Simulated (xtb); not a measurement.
xtb input (GFN1-xTB):

```bash
xtb mol.xyz --gfn 1 --sp --chrg 0 --uhf 2
```
mol.xyz:
```
3

Hg    -0.45273570     0.36504735    -0.34978052
Cl     2.01499099    -0.60960969    -0.14605582
Cl     0.11552998    -1.10826018     1.79208180
```

End of the output:

```
         :::::::::::::::::::::::::::::::::::::::::::::::::::::
         ::                     SUMMARY                     ::
         :::::::::::::::::::::::::::::::::::::::::::::::::::::
         :: total energy              -9.315564702664 Eh    ::
         :: gradient norm              0.008806851989 Eh/a0 ::
         :: HOMO-LUMO gap              6.437996002436 eV    ::
         ::.................................................::
         :: SCC energy                -9.314692838895 Eh    ::
         :: -> electrostatic           0.008427662719 Eh    ::
         :: repulsion energy           0.000268658366 Eh    ::
         :: dispersion energy         -0.001140522134 Eh    ::
         :: halogen bond corr.         0.000000000000 Eh    ::
         :: add. restraining           0.000000000000 Eh    ::
         :: total charge               0.000000000023 e     ::
         :::::::::::::::::::::::::::::::::::::::::::::::::::::

           -------------------------------------------------
          |                Property Printout                |
           -------------------------------------------------

    * Orbital Energies and Occupations

         #    Occupation            Energy/Eh            Energy/eV
      -------------------------------------------------------------
         1        2.0000           -0.9085356             -24.7225
         2        2.0000           -0.9018269             -24.5400
         3        2.0000           -0.5584944             -15.1974
         4        2.0000           -0.4984166             -13.5626
         5        2.0000           -0.4811968             -13.0940
         6        2.0000           -0.4734367             -12.8829
         7        2.0000           -0.4663667             -12.6905
         8        1.0000           -0.4339827             -11.8093
         9        1.0000           -0.4047260             -11.0132 (HOMO)
        10                         -0.1681340              -4.5752 (LUMO)
        11                         -0.1020190              -2.7761
        12                         -0.0526675              -1.4332
        13                         -0.0438283              -1.1926
        14                         -0.0420356              -1.1438
        15                         -0.0398255              -1.0837
Note: The following floating-point exceptions are signalling: IEEE_DENORMAL
normal termination of xtb
        16                         -0.0397101              -1.0806
        17                         -0.0351350              -0.9561
        18                         -0.0349343              -0.9506
        19                         -0.0332651              -0.9052
        20                         -0.0323902              -0.8814
       ...                                ...                  ...
        22                          0.1272633               3.4630
      -------------------------------------------------------------
                  HL-Gap            0.2365920 Eh            6.4380 eV
             Fermi-level           -0.3683022 Eh          -10.0220 eV

  Mulliken/CM5 charges         n(s)   n(p)   n(d)
     1Hg    0.14807  0.18626   1.493  0.358  0.000
     2Cl   -0.07404 -0.09313   1.967  5.101  0.006
     3Cl   -0.07404 -0.09313   1.967  5.101  0.006

Wiberg/Mayer (AO) data.
largest (>0.10) Wiberg bond orders for each atom

 ---------------------------------------------------------------------------
     #   Z sym  total        # sym  WBO       # sym  WBO       # sym  WBO
 ---------------------------------------------------------------------------
     1  80 Hg   1.075 --     2 Cl   0.538     3 Cl   0.538
     2  17 Cl   1.109 --     3 Cl   0.571     1 Hg   0.538
     3  17 Cl   1.109 --     2 Cl   0.571     1 Hg   0.538
 ---------------------------------------------------------------------------

Topologies differ in total number of bonds
Writing topology from bond orders to xtbtopo.mol

 dipole moment from electron density (au)
     X       Y       Z
  -0.3569   0.2878  -0.2758  total (Debye):    1.360

           -------------------------------------------------
          | TOTAL ENERGY               -9.315564702664 Eh   |
          | GRADIENT NORM               0.008806851989 Eh/α |
          | HOMO-LUMO GAP               6.437996002436 eV   |
           -------------------------------------------------

------------------------------------------------------------------------
------------------------------------------------------------------------
 total:
 SCF:
```
